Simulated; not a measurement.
The numbers below are computed, except where a source is named.
Charge is removed step by step from the 6p3/2 level of neutral einsteinium, starting from [Hg] 5f11 6p(1/2: 2, 3/2: 4) 7s2. Level of theory: Dirac Kohn-Sham, PBE, spin-unpolarised, spherical densities, point nucleus; open shells fill j = l - 1/2 first (a radial shooting solver on a logarithmic mesh with Libxc functionals).

removed (e)  E - E(0) (eV)  eigenvalue (eV)  E minus straight line (eV)
0                    0.000          -21.422                       0.000
0.1                  2.189          -22.353                      -0.443
0.2                  4.471          -23.304                      -0.793
0.3                  6.850          -24.273                      -1.046
0.4                  9.326          -25.258                      -1.201
0.5                 11.902          -26.259                      -1.258
0.6                 14.579          -27.274                      -1.213
0.7                 17.358          -28.303                      -1.066
0.8                 20.240          -29.344                      -0.816
0.9                 23.227          -30.398                      -0.461
1                   26.320          -31.463                       0.000

Removing the whole electron costs 26.320 eV by Delta-SCF, against 21.422 eV from minus the eigenvalue at the starting occupation. Slater's transition state (half an electron removed) gives 26.259 eV. Integrating minus the eigenvalue over the occupation (Janak's theorem) gives 26.320 eV. The mean slope of the eigenvalue, de/dn, is 10.0 eV per electron.

Cost: 11 timed runs behind this took 0.24 to 0.26 s of wall time each (median 0.25 s), on one thread (processor not recorded).
